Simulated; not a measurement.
Mulliken charges of C2H5GeN (`[CH3][GeH2][C]#N`) from ωB97M-V/def2-TZVPP (PBE0-D4/def2-TZVP geometry).

```json
{"atom": "C1", "x (Å)": "-0.667", "y (Å)": "0.846", "z (Å)": "-0.738", "charge (e)": "-0.433"}
{"atom": "Ge2", "x (Å)": "-0.133", "y (Å)": "-0.346", "z (Å)": "0.699", "charge (e)": "0.172"}
{"atom": "C3", "x (Å)": "1.589", "y (Å)": "-1.087", "z (Å)": "0.230", "charge (e)": "-0.206"}
{"atom": "N4", "x (Å)": "2.615", "y (Å)": "-1.514", "z (Å)": "-0.073", "charge (e)": "-0.043"}
{"atom": "H5", "x (Å)": "0.067", "y (Å)": "1.643", "z (Å)": "-0.853", "charge (e)": "0.142"}
{"atom": "H6", "x (Å)": "-1.638", "y (Å)": "1.287", "z (Å)": "-0.509", "charge (e)": "0.132"}
{"atom": "H7", "x (Å)": "-0.741", "y (Å)": "0.292", "z (Å)": "-1.673", "charge (e)": "0.142"}
{"atom": "H8", "x (Å)": "-1.074", "y (Å)": "-1.544", "z (Å)": "0.865", "charge (e)": "0.047"}
{"atom": "H9", "x (Å)": "0.071", "y (Å)": "0.377", "z (Å)": "2.034", "charge (e)": "0.047"}
```

**Question.** By hand: the dipole of these point charges (1 e Å = 4.8032 D).

**Answer.** Σ q r = (-0.533, 0.253, 0.106) e Å, of length 0.599 e Å = 2.88 D.

**Question.** How does the dipole of the full density compare? (An estimate is asked.)

**Answer.** The calculation gave: (-0.789, 0.424, 0.075) e Å, 4.32 D; the point charges give 0.67 times that, at 6° from its direction.

Point charges leave out the atoms' own dipoles, such as those of lone pairs, and Mulliken's split depends on the basis, so the two needn't agree.

Wall times of runs on this molecule (9 atoms): PBE0-D4/def2-TZVPP single point, 4.7 s; B97M-V/def2-TZVPP single point, 8 s; wB97M-V/def2-TZVPP single point, 18 s; PBE0-D4/def2-TZVP relaxation, 23 s; PBE0-D4/def2-TZVP vibrational analysis, 4.5 min. They ran on 2 threads (processor not recorded). The program was a development build.
